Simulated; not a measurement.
Born–Oppenheimer molecular dynamics of CH7BClN (11 atoms, charge 0, multiplicity 1). It starts at the highest image of a converged band. Of that band: Beside the main top the profile has a ripple of under 15 meV (maxima at images 2, 4), which may be a very shallow well or noise. Neighbouring images differ by up to 2.0 eV, so the band resolves the path poorly. A vibrational analysis at the climbing image gives one clearly imaginary mode, 1362i cm⁻¹: a first-order saddle point.

The calculation used RKS PBE0-D4/6-31G*.

```yaml
ensemble: NVE (velocity Verlet)
time_step: 0.5 fs
steps_asked: 200
starting_velocities_drawn_for: 100 K
seed: 5228
```

First frame:

```xyz
11
Properties=species:S:1:pos:R:3
B 0.026 0.347 0.424
H 0.502 0.075 1.700
Cl 0.848 -0.870 -0.639
H -1.156 0.238 0.575
N 0.508 1.803 0.312
H 1.412 1.896 -0.137
C -0.431 2.853 -0.039
H 0.033 3.837 0.082
H -0.792 2.757 -1.073
H -1.296 2.803 0.627
H 0.660 1.007 1.484
```

Q: What does the run give?

A: The run went to its last step.

```
steps done                                               : 200
time covered                                             : 100 fs
mean temperature over the second half                    : 1360 K
spread of the potential energy over the second half      : 11.7 meV per atom
mean potential energy of the second half above the start : -133.3 meV per atom
```

The conserved energy stayed within 0.053 meV per atom of its start (net change 0.011 meV per atom), so the integration is sound. The kinetic energy rose, since the run started high on the potential surface and went downhill. It ends in pieces (CH5BClN + H2), so much of that is their flight and rotation, not heat. A run of 0.1 ps of so small a system gives no equilibrium averages. The orbitals stay closed-shell, which can raise the energy where a bond breaks towards radicals; this wasn't checked here.

Q: What happens to the structure?

A: Between its relaxed ends the band would form H2–H11 and break B1–H2, N5–H11. These pairs go: H2–H11 0.97 → 0.74 Å, B1–H2 1.39 → 9.72 Å, N5–H11 1.42 → 11.15 Å. In the last frame they stand as after the step (other bonds may differ from the relaxed reactants and products). Also parted: B1–H11 1.40 → 10.39 Å. It ends as CH5BClN + H2. Pairs count as bonded within 1.25 times the sum of covalent radii (0.12 Å more for H–H). The details hang on the random start.

Q: How do temperature and energy run in time?

A: 
```json
{"time (fs)": "0.0", "T (K)": "100", "potential energy less start (eV)": "0.000", "conserved less start (meV/atom)": "0.00"}
{"time (fs)": "5.0", "T (K)": "46", "potential energy less start (eV)": "0.063", "conserved less start (meV/atom)": "0.03"}
{"time (fs)": "10.0", "T (K)": "56", "potential energy less start (eV)": "0.051", "conserved less start (meV/atom)": "0.02"}
{"time (fs)": "15.0", "T (K)": "113", "potential energy less start (eV)": "-0.015", "conserved less start (meV/atom)": "0.02"}
{"time (fs)": "20.0", "T (K)": "311", "potential energy less start (eV)": "-0.245", "conserved less start (meV/atom)": "0.05"}
{"time (fs)": "25.0", "T (K)": "810", "potential energy less start (eV)": "-0.826", "conserved less start (meV/atom)": "-0.01"}
{"time (fs)": "30.0", "T (K)": "1132", "potential energy less start (eV)": "-1.201", "conserved less start (meV/atom)": "0.01"}
{"time (fs)": "35.0", "T (K)": "1263", "potential energy less start (eV)": "-1.352", "conserved less start (meV/atom)": "0.01"}
{"time (fs)": "40.0", "T (K)": "1298", "potential energy less start (eV)": "-1.394", "conserved less start (meV/atom)": "0.01"}
{"time (fs)": "45.0", "T (K)": "1347", "potential energy less start (eV)": "-1.451", "conserved less start (meV/atom)": "0.03"}
{"time (fs)": "50.0", "T (K)": "1433", "potential energy less start (eV)": "-1.551", "conserved less start (meV/atom)": "0.00"}
{"time (fs)": "55.0", "T (K)": "1406", "potential energy less start (eV)": "-1.520", "conserved less start (meV/atom)": "0.00"}
{"time (fs)": "60.0", "T (K)": "1382", "potential energy less start (eV)": "-1.491", "conserved less start (meV/atom)": "0.03"}
{"time (fs)": "65.0", "T (K)": "1464", "potential energy less start (eV)": "-1.587", "conserved less start (meV/atom)": "0.01"}
{"time (fs)": "70.0", "T (K)": "1517", "potential energy less start (eV)": "-1.649", "conserved less start (meV/atom)": "-0.01"}
{"time (fs)": "75.0", "T (K)": "1438", "potential energy less start (eV)": "-1.556", "conserved less start (meV/atom)": "0.02"}
{"time (fs)": "80.0", "T (K)": "1334", "potential energy less start (eV)": "-1.436", "conserved less start (meV/atom)": "0.01"}
{"time (fs)": "85.0", "T (K)": "1256", "potential energy less start (eV)": "-1.345", "conserved less start (meV/atom)": "0.03"}
{"time (fs)": "90.0", "T (K)": "1361", "potential energy less start (eV)": "-1.467", "conserved less start (meV/atom)": "-0.01"}
{"time (fs)": "95.0", "T (K)": "1190", "potential energy less start (eV)": "-1.268", "conserved less start (meV/atom)": "0.02"}
{"time (fs)": "100.0", "T (K)": "1122", "potential energy less start (eV)": "-1.189", "conserved less start (meV/atom)": "0.01"}
```

The run took 11 min on 1 thread of Arm Neoverse V1, on a shared host, peak memory 0.18 GiB.
